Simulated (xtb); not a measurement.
xtb was given this input:
```
$ xtb mol.xyz --gfn 2 --uhf 1 --opt vtight --json

# file mol.xyz
7

C     -1.15828659    -0.23179312    -0.16836392
O      0.10778834    -0.70135010     0.11238641
C      1.12420122     0.13963269     0.27497046
O      1.10130779     1.31722716     0.09686134
H     -1.26489530     0.80020005    -0.34889974
H     -1.94136293    -0.94260127    -0.34305822
H      1.99897429    -0.43463554     0.53081286
```

Question: What is the computed total energy at the end of the optimisation (xtb 6.7.1 with GFN2-xTB)?

Answer: -377.0214 eV

Question: What is the computed dipole moment (GFN2-xTB)?

Answer: 2.45 D
